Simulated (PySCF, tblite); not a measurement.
# A complex of AsH2F and 2 × hydrogen fluoride

A gas-phase complex of AsH2F and 2 × hydrogen fluoride; neutral, singlet. The structure comes from a short search (6 tight-binding starts) and was relaxed by PBE0-D3(BJ)/def2-SVPD; another way of binding may lie lower. Frequencies by PBE0-D3(BJ)/def2-SVPD show no clear imaginary mode.

| part | name | SMILES | atoms | charge | multiplicity |
| --- | --- | --- | --- | --- | --- |
| 1 | AsH2F | F[AsH2] | 1–4 | 0 | 1 |
| 2 | hydrogen fluoride | F | 5–6 | 0 | 1 |
| 3 | hydrogen fluoride | F | 7–8 | 0 | 1 |

Coordinates in Å:
```
As1    -0.520    0.565    0.162
F2      0.995    0.837   -0.815
H3     -1.312    0.166   -1.087
H4     -0.184   -0.892    0.462
F5      1.757    0.370    2.318
H6      2.433    0.710    1.763
F7      3.156    1.276    0.372
H8      2.399    1.153   -0.184
```

Contacts between parts, classed by geometry: H8···F2 1.571 Å (hydrogen bond, 167°); H6···F7 1.667 Å (hydrogen bond, 158°).

Interaction energies are complex less parts, with the parts frozen as they stand in it; counterpoise-corrected, in kcal/mol (PySCF).

(1) Give the interaction energy at each level run.

(2) What holds them together? Decompose the wB97M-D3(BJ)/def2-TZVPD energy: frozen parts, their antisymmetrised product, then relaxation.

The parts were also relaxed and run alone, at the levels used for the complex: vibrations by PBE0-D3(BJ)/def2-SVPD; shieldings by PBE0/pcSseg-2; core levels by delta-SCF with SCAN, pcX-2 on the ionised atom and pcseg-1 elsewhere, spin-free X2C.

(3) What does binding change?

(4) What are the binding energy from relaxed parts (wB97M-D3(BJ)/def2-TZVPD), and ΔH and ΔG of association at 298.15 K and 1 atm?

Answers

(1) 
```
                  level  interaction  superposition error removed
wB97M-D3(BJ)/def2-TZVPD       -16.15                        -0.24
 PBE0-D3(BJ)/def2-TZVPD       -16.96                        -0.23
```

(2) electrostatic -26.8, Pauli repulsion +29.2, orbital relaxation -17.0, dispersion correction -1.8 kcal/mol, which sum to the value before the counterpoise correction; the Pauli term holds the exchange-correlation of the frozen density too. Of the attraction, 59 % is electrostatic, 37 % is orbital relaxation, 4 % is dispersion correction.

(3) 
```
                              property   alone  in the complex  change
                        F7–H8 bond (Å)   0.920           0.948  +0.028
stretch carried by H8 (cm⁻¹, harmonic)    4151            3540    -611
       its infrared intensity (km/mol)     127             973        
                 shielding of H8 (ppm)   29.19           23.33   -5.86
                 shielding of F2 (ppm)   514.4           498.9   -15.4
                 shielding of H6 (ppm)   29.19           24.61   -4.58
                 shielding of F7 (ppm)   410.9           387.0   -23.9
                 F2 1s core level (eV)  691.56          692.58   +1.02
                 F5 1s core level (eV)  694.12          692.81   -1.31
                 F7 1s core level (eV)  694.12          693.43   -0.69
```

(4) -14.57 kcal/mol, -10.60 with zero-point energy; ΔH -11.9 and ΔG +5.2 kcal/mol, from harmonic vibrations by PBE0-D3(BJ)/def2-SVPD with low modes damped.

Shieldings and excitations lack spin-orbit coupling, which matters at and next to atoms heavier than Zn.

The 5 runs behind this took 5.6 min in all, one thread each of Intel Xeon 6975P-C on a shared host, launched as `OMP_NUM_THREADS=1 python cluster_run.py task.json out`.
